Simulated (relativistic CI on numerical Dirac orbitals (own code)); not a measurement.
# Slater and spin-orbit integrals, Db CI

Calculated at this level of theory: Dirac-Coulomb-Breit CI, KLI orbitals optimised for each configuration, model QED (radiative potential, 1s self-energy scaled to tabulated hydrogen-like ionisation energies), unscaled Slater integrals (own radial code, finite nucleus).

Slater integrals F^k, G^k are unscaled and averaged over j, outside the closed core 1s2; ζ comes from projecting the Hamiltonian with its Breit term on Σ l·s of the shell.

- 2s2.2p: ζ(2p) = 4.3253e+07 cm⁻¹; <r>(2p) = 0.04222, <r^2>(2p) = 0.00223 (bohr units).
- 2s.2p2: F^2(2p,2p) = 2.1271e+06, G^1(2s,2p) = 2.4225e+06, ζ(2p) = 4.3243e+07 cm⁻¹; <r>(2s) = 0.04414, <r^2>(2s) = 0.002378, <r>(2p) = 0.04222, <r^2>(2p) = 0.00223 (bohr units).
- 2p3: F^2(2p,2p) = 2.1258e+06, ζ(2p) = 4.3233e+07 cm⁻¹; <r>(2p) = 0.04225, <r^2>(2p) = 0.002233 (bohr units).

Averages of the first 10 configurations, taken without configuration mixing, which lowers the lowest level and can move excited configurations by several eV; other configurations of the list can lie among them:

```json
{"Configuration": "2s2.2p", "Parity": "odd", "States": "6", "Average energy above the lowest level (eV)": "5362.6"}
{"Configuration": "2s.2p2", "Parity": "even", "States": "30", "Average energy above the lowest level (eV)": "11161.1"}
{"Configuration": "2p3", "Parity": "odd", "States": "20", "Average energy above the lowest level (eV)": "17063.6"}
{"Configuration": "2s2.3s", "Parity": "even", "States": "2", "Average energy above the lowest level (eV)": "25689.7"}
{"Configuration": "2s2.3p", "Parity": "odd", "States": "6", "Average energy above the lowest level (eV)": "27427.1"}
{"Configuration": "2s2.3d", "Parity": "even", "States": "10", "Average energy above the lowest level (eV)": "28611.3"}
{"Configuration": "2p2.3s", "Parity": "even", "States": "30", "Average energy above the lowest level (eV)": "37312.8"}
{"Configuration": "2p2.3p", "Parity": "odd", "States": "90", "Average energy above the lowest level (eV)": "39024.2"}
{"Configuration": "2s.2p.3s", "Parity": "odd", "States": "24", "Average energy above the lowest level (eV)": "31449.0"}
{"Configuration": "2p2.3d", "Parity": "even", "States": "150", "Average energy above the lowest level (eV)": "40211.7"}
```

Time and hardware: the calculation behind this took 0.64 s of wall time on one thread (processor not recorded).
